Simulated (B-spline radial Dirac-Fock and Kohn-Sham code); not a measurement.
**Scattering functions of Pm³⁺**

System: promethium as Pm³⁺, [Xe] 4f3 6s1 (not the ground configuration).

Method: Dirac-Fock orbitals of the configuration average with a finite nucleus. Computed with a B-spline atomic structure program. f₀ is the Fourier transform of the spherical electron density, S the Waller-Hartree incoherent function, and s = sin θ/λ.

```tsv
s (Å⁻¹)	f₀	S
0	58.000	0.000
0.05	57.193	0.955
0.1	55.051	3.081
0.15	52.157	5.449
0.2	48.994	7.807
0.25	45.830	10.082
0.3	42.805	12.247
0.35	40.001	14.295
0.4	37.456	16.189
0.45	35.168	17.897
0.5	33.108	19.424
0.6	29.524	22.093
0.7	26.479	24.492
0.8	23.882	26.738
0.9	21.708	28.849
1	19.925	30.823
1.1	18.477	32.650
1.2	17.286	34.317
1.4	15.384	37.147
1.6	13.766	39.383
1.8	12.242	41.193
2	10.797	42.720
2.5	7.862	45.776
3	6.110	48.092
3.5	5.175	49.887
4	4.591	51.305
5	3.636	53.349
6	2.782	54.659
```

f₀ starts at the number of electrons, 58, and has fallen to half at s ≈ 0.62 Å⁻¹. The sum of ⟨r²⟩ over the electrons is 45.27 bohr².
